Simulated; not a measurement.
Reaction (redistribution): `[BH2][GaH][O]C` + `[CH3][AlH][SnH2][OH]` → `[BH2][SnH2][AlH][CH3]` + `C[O][GaH][OH]`

Calculated with an electronic-structure code (gas phase, PBE0-D4/def2-TZVP geometries, no zero-point term in ΔE). CBS: MP2 limit from def2 TZ/QZ plus the TZ coupled-cluster correction, frozen cores. Functionals use def2-TZVPP. B3LYP here is the variant with VWN-RPA as its local correlation; programs differ in this. def2 core potentials past Kr. For Ga, Sn outer-core shells are correlated without core-valence functions, which leaves a few kJ/mol of doubt a bond. Scalar relativity is left out up to krypton. One conformer a species, not always the lowest.

```csv
level,ΔE (kJ/mol),difference from CCSD(T)/CBS
PBE-D4,-56.3,0.9
r2SCAN-D4,-60.4,-3.2
PBE0-D4,-58.6,-1.4
B3LYP-D4,-51.8,5.4
ωB97X-V,-52.6,4.6
ωB97M-V,-55.1,2.1
B2PLYP,-57.7,-0.5
PBE,-55.8,1.4
r2SCAN,-60.2,-3.0
PBE0,-58.1,-0.9
B3LYP,-51.0,6.2
HF/def2-TZVPP,-53.2,4.0
MP2/def2-TZVPP,-70.5,-13.3
SCS-MP2/def2-TZVPP,-63.5,-6.3
CCSD/def2-TZVPP,-63.3,-6.1
CCSD(T)/def2-TZVPP,-64.9,-7.7
HF/def2-QZVPP,-52.8,4.4
MP2/def2-QZVPP,-65.9,-8.7
SCS-MP2/def2-QZVPP,-59.8,-2.6
HF/CBS(def2),-52.7,4.5
MP2/CBS(def2),-62.8,-5.6
CCSD/CBS(def2),-55.7,1.5
CCSD(T)/CBS,-57.2,0
```

Largest T1 diagnostic among the species: 0.015.

In def2-TZVPP, CCSD(T) changes the Hartree–Fock value by −11.7 kJ/mol (the triples alone add −1.5 kJ/mol) and MP2 changes it by −17.3 kJ/mol.

CCSD(T)/CBS has its own doubt, a few kJ/mol and more with outer-core shells, so smaller differences from it don't rank the levels.

Wall times of runs on species here (9 to 12 atoms): PBE-D4/def2-TZVPP single point (4 runs), 1.4 to 2.7 s each on 2 to 4 threads; PBE0-D4/def2-TZVP vibrational analysis (3 runs), 87 s to 2.4 min each on 2 to 4 threads, plus one NVIDIA H100 GPU for one of the runs. They ran on various AMD EPYC, Arm Neoverse and Intel Xeon processors. The hosts and some GPUs were shared, and the program was a development build.
